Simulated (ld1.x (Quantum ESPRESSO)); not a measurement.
# Scattering properties, TM potential for Cu (Z = 29)

- Element: Cu
- Generator: ld1.x (Quantum ESPRESSO) 7.5
- Type: norm-conserving Troullier–Martins (Kleinman–Bylander form)
- Functional: PW91
- Relativity: scalar-relativistic
- Frozen core: [Ne] 3s2
- Valence charge: 17
- Reference configuration: 3p6 3d10 4s0.5 4p0.5
- Partial waves: 3p (bound): rc 0.70 bohr; 3d (bound): rc 0.80 bohr; 4s (bound): rc 1.95 bohr
- Local potential: the s channel
- Core correction: a·sin(br)/r model core, default radius (core density twice the valence density)

Occupied shells without a wave of their own: 4p. They enter only through the test configuration that unscreens the potential, and ld1.x also counts them in the model core charge.

The phase is arctan(r·u′/u) with u = r·R(r), unwrapped; energies in Ry, scanned from -7 to 5 Ry. A pole is an energy at which the radial function vanishes at the test radius. The pseudo phase is shifted by a multiple of π to meet the all-electron one at the reference energy, and phase errors are pseudo minus all-electron; the curves can meet again beyond the range given. Levels narrower than the energy grid can be missing from the lists of poles.

```tsv
channel	radius (bohr)	reference energy (Ry)	poles, all-electron	poles, pseudo	unbroken range about the reference energy with phases within 0.05 rad	phase error 1 Ry above the reference energy (rad)
s	2.15	-0.40	2.91	2.67	below 4.1	-0.007
p	2.15	-5.39	-5.36, 4.24	-5.36	below -1.2	+0.004
d	2.15	-0.46	-0.23	-0.22	below 0.8	+0.036
```

The potential misses its own reference levels by up to 0.3 eV. ld1.x takes every shell without a wave as core, so the model core holds the 4p electrons as well and exchange and correlation see them twice. This cancels in the reference configuration, but the file is broken for other ones, and its errors say nothing about a proper core correction.

Phases in the p channel:

```csv
E (Ry),all-electron,pseudo
-7.00,1.382,1.383
-6.74,1.377,1.378
-6.48,1.371,1.372
-6.22,1.363,1.365
-5.96,1.351,1.353
-5.70,1.325,1.328
-5.44,0.843,0.849
-5.18,-1.732,-1.729
-4.92,-1.764,-1.761
-4.66,-1.779,-1.776
-4.40,-1.790,-1.786
-4.14,-1.801,-1.796
-3.88,-1.811,-1.805
-3.62,-1.821,-1.814
-3.36,-1.832,-1.824
-3.10,-1.845,-1.835
-2.84,-1.858,-1.846
-2.58,-1.874,-1.859
-2.32,-1.892,-1.874
-2.06,-1.912,-1.890
-1.80,-1.937,-1.909
-1.54,-1.966,-1.930
-1.28,-2.002,-1.955
-1.02,-2.047,-1.985
-0.76,-2.105,-2.021
-0.50,-2.183,-2.065
-0.24,-2.291,-2.120
0.02,-2.447,-2.191
0.28,-2.680,-2.285
0.54,-3.012,-2.413
0.80,-3.412,-2.588
1.06,-3.774,-2.828
1.32,-4.038,-3.129
1.58,-4.216,-3.454
1.84,-4.339,-3.742
2.10,-4.426,-3.964
2.36,-4.491,-4.126
2.62,-4.541,-4.244
2.88,-4.581,-4.332
3.14,-4.614,-4.399
3.40,-4.642,-4.452
3.66,-4.667,-4.494
3.92,-4.688,-4.529
4.18,-4.708,-4.558
4.44,-4.726,-4.583
4.70,-4.743,-4.605
4.96,-4.759,-4.624
```

Run time: the run behind this needed 1.6 s of wall time on one thread (processor not recorded).
